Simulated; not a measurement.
Species: Ta2+. Configuration: [Xe] 4f14 5d3 (the NIST ground configuration).

Method: scalar-relativistic Kohn-Sham, r2SCAN, spin-polarised, spherical densities, finite nucleus; open shells are filled with parallel spins first (spin-orbit coupling, left out, can overturn this in heavy ions); meta-GGA in the generalised Kohn-Sham scheme; Fermi nuclear charge, rms radius 5.3507 fm; computed with a radial shooting solver on a logarithmic mesh with Libxc functionals.

Energy parts (hartree):
total: -15603.1710
kinetic: 17138.9932
electron-nucleus: -38492.2019
Hartree: 6065.3749
exchange-correlation: -315.3372

Orbitals (lengths in bohr, moments of r in powers of bohr):
orbital  occ.  eigenvalue (hartree)       <r^4>      <r>
1s down     1             -2478.848   6.214e-07  0.01867
1s up       1             -2478.847   6.214e-07  0.01867
2s up       1             -427.3003  0.00009391  0.07894
2s down     1             -427.2934  0.00009391  0.07894
2p up       3             -374.4534  0.00007338  0.07057
2p down     3             -374.4483  0.00007338  0.07057
3s down     1             -98.67597    0.003453   0.2046
3s up       1             -98.67541    0.003453   0.2046
3p down     3             -82.88160    0.003709   0.2047
3p up       3             -82.88157    0.003709   0.2047
3d up       5             -64.41822    0.002882   0.1857
3d down     5             -64.41523    0.002882   0.1857
4s up       1             -20.76968     0.08193   0.4588
4s down     1             -20.76605     0.08197   0.4589
4p up       3             -15.56559      0.1091   0.4875
4p down     3             -15.56267      0.1091   0.4876
4d up       5              -8.86923      0.1634   0.5232
4d down     5              -8.86546      0.1630   0.5231
5s up       1              -3.33394       2.835    1.109
5s down     1              -3.28458       2.719    1.099
5p up       3              -2.08910       5.646    1.299
5p down     3              -2.01486       5.286    1.280
4f up       7              -1.48543      0.7055   0.6415
4f down     7              -1.47341      0.6451   0.6349
5d up       3              -0.70562       35.40    1.955
5d down     0              -0.58638       38.18    1.951

The highest occupied level is 5d up at -19.201 eV. Summed over all electrons, <r^2> = 40.84 bohr^2, which gives a Langevin (diamagnetic) susceptibility term of -32.3 x 10^-6 cm^3/mol. Spin moment in Bohr magnetons: 3.

The calculation behind this took 0.32 s of wall time on one thread (processor not recorded).
